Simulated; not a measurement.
U68+, 24 electrons, occupied as [Ne] 3s2 3p4 3d8 (not the ground configuration). Calculated with a radial shooting solver on a logarithmic mesh with Libxc functionals: scalar-relativistic Kohn-Sham, r2SCAN, spin-polarised, spherical densities, finite nucleus; open shells are filled with parallel spins first (spin-orbit coupling, left out, can overturn this in heavy ions); meta-GGA in the generalised Kohn-Sham scheme; Fermi nuclear charge, rms radius 5.8571 fm.

Local quantities along the radius. ELF = 1/(1 + alpha^2) is the electron localisation function; alpha = (tau - tau_W)/tau_unif compares the Pauli kinetic energy density with that of the uniform gas (summed over spins). tau is taken from the large components.

| r (bohr) | ELF | alpha |
|---|---|---|
| 0.0006898 | 1.000 | 0.01649 |
| 0.0008699 | 1.000 | 0.01789 |
| 0.001106 | 1.000 | 0.01983 |
| 0.001395 | 1.000 | 0.02241 |
| 0.001759 | 0.999 | 0.02599 |
| 0.002218 | 0.999 | 0.03113 |
| 0.002797 | 0.999 | 0.03876 |
| 0.003556 | 0.997 | 0.05110 |
| 0.004485 | 0.995 | 0.07074 |
| 0.005656 | 0.989 | 0.1048 |
| 0.007132 | 0.973 | 0.1677 |
| 0.008995 | 0.922 | 0.2906 |
| 0.01143 | 0.771 | 0.5450 |
| 0.01442 | 0.514 | 0.9730 |
| 0.01819 | 0.337 | 1.402 |
| 0.02293 | 0.358 | 1.338 |
| 0.02916 | 0.557 | 0.8911 |
| 0.03677 | 0.731 | 0.6064 |
| 0.04637 | 0.756 | 0.5688 |
| 0.05848 | 0.598 | 0.8191 |
| 0.07375 | 0.365 | 1.318 |
| 0.09375 | 0.404 | 1.215 |
| 0.1182 | 0.643 | 0.7444 |
| 0.1491 | 0.752 | 0.5744 |
| 0.188 | 0.684 | 0.6794 |
| 0.2371 | 0.388 | 1.257 |
| 0.3015 | 0.059 | 3.981 |
| 0.3802 | 0.002 | 21.71 |
| 0.4794 | 0.000 | 235.9 |

On this mesh the ELF has minima near r = 0.021, 0.083 bohr, which separate the shells, and maxima near 0.041 (0.76), 0.15 (0.75).

Time and hardware: the calculation behind this needed 0.17 s on one thread (processor not recorded).
